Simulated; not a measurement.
**A relaxation, step by step**

C2H11AlOSi, singlet, PBE0-D4/def2-TZVP. Settings:

```yaml
hamiltonian: {xc: pbe0, dispersion: d4}
relax: {f_tol: 0.005, max_steps: 200}
```

Start, a step off a saddle point along its unstable mode:

Al1  (-0.127, 0.665, -0.305)
C2  (1.713, 0.828, 0.422)
C3  (-0.299, -0.199, -2.060)
O4  (-1.090, 1.958, 0.281)
H5  (0.385, -0.374, 1.002)
Si6  (-0.739, -1.417, 1.401)
H7  (1.963, 0.828, 1.504)
H8  (1.787, 1.864, 0.070)
H9  (2.430, 0.179, -0.094)
H10  (0.117, 0.503, -2.794)
H11  (-1.313, -0.437, -2.379)
H12  (0.303, -1.110, -2.112)
H13  (-2.026, 2.101, 0.165)
H14  (-0.658, -1.271, 2.869)
H15  (-2.203, -1.369, 1.043)
H16  (-0.240, -2.750, 0.988)
(Å)

```
step  energy less the last (meV)  largest force component (eV/Å)
   1                      1072.0                           0.903
   3                       243.9                           0.590
   5                        71.4                           0.258
   7                        48.0                           0.096
   9                        40.3                           0.060
  11                        30.5                           0.257
  13                        15.5                           0.150
  15                         8.4                           0.080
  17                         5.0                           0.044
  19                         3.5                           0.056
  21                         2.0                           0.066
  23                         0.5                           0.039
  25                         0.1                           0.016
  27                         0.0                           0.005
  28                         0.0                           0.004
```

Step 23, positions (Å) and forces (eV/Å):

| atom | x | y | z | Fx | Fy | Fz |
| --- | --- | --- | --- | --- | --- | --- |
| Al1 | 0.122 | 0.724 | -0.409 | 0.002 | -0.001 | 0.000 |
| C2 | 1.884 | 1.061 | 0.350 | -0.011 | 0.000 | -0.010 |
| C3 | -0.196 | 0.098 | -2.235 | 0.000 | -0.003 | 0.009 |
| O4 | -1.200 | 1.290 | 0.535 | -0.010 | -0.007 | -0.015 |
| H5 | -0.011 | -1.270 | 0.441 | -0.025 | -0.002 | 0.032 |
| Si6 | -0.923 | -1.545 | 1.607 | -0.017 | -0.003 | -0.004 |
| H7 | 1.843 | 1.155 | 1.438 | 0.000 | 0.000 | 0.004 |
| H8 | 2.300 | 1.997 | -0.039 | 0.005 | 0.003 | 0.001 |
| H9 | 2.599 | 0.271 | 0.103 | -0.002 | -0.001 | 0.000 |
| H10 | -0.145 | 0.929 | -2.948 | 0.000 | -0.002 | 0.003 |
| H11 | -1.178 | -0.368 | -2.355 | 0.006 | 0.004 | 0.000 |
| H12 | 0.559 | -0.631 | -2.547 | -0.005 | 0.005 | -0.001 |
| H13 | -2.092 | 1.314 | 0.189 | 0.017 | -0.002 | 0.008 |
| H14 | -0.585 | -0.647 | 2.732 | -0.009 | -0.013 | -0.038 |
| H15 | -2.329 | -1.418 | 1.158 | 0.039 | 0.011 | 0.013 |
| H16 | -0.649 | -2.959 | 1.979 | 0.008 | 0.010 | -0.004 |

Last step (28):

| atom | x (Å) | y (Å) | z (Å) |
| --- | --- | --- | --- |
| Al1 | 0.1140 | 0.7179 | -0.4172 |
| C2 | 1.8692 | 1.0441 | 0.3626 |
| C3 | -0.1866 | 0.1104 | -2.2513 |
| O4 | -1.2158 | 1.2808 | 0.5174 |
| H5 | -0.0546 | -1.2856 | 0.4090 |
| Si6 | -0.9113 | -1.5389 | 1.6188 |
| H7 | 1.8153 | 1.1367 | 1.4506 |
| H8 | 2.2984 | 1.9768 | -0.0195 |
| H9 | 2.5804 | 0.2478 | 0.1236 |
| H10 | -0.1368 | 0.9511 | -2.9524 |
| H11 | -1.1655 | -0.3594 | -2.3835 |
| H12 | 0.5737 | -0.6096 | -2.5686 |
| H13 | -2.1048 | 1.3034 | 0.1671 |
| H14 | -0.5213 | -0.6199 | 2.7067 |
| H15 | -2.3334 | -1.4102 | 1.2331 |
| H16 | -0.6206 | -2.9452 | 2.0035 |

Hardware: 8 CPU threads of an Arm Neoverse V2, shared host. Wall time 65 s; peak host memory 0.75 GiB.
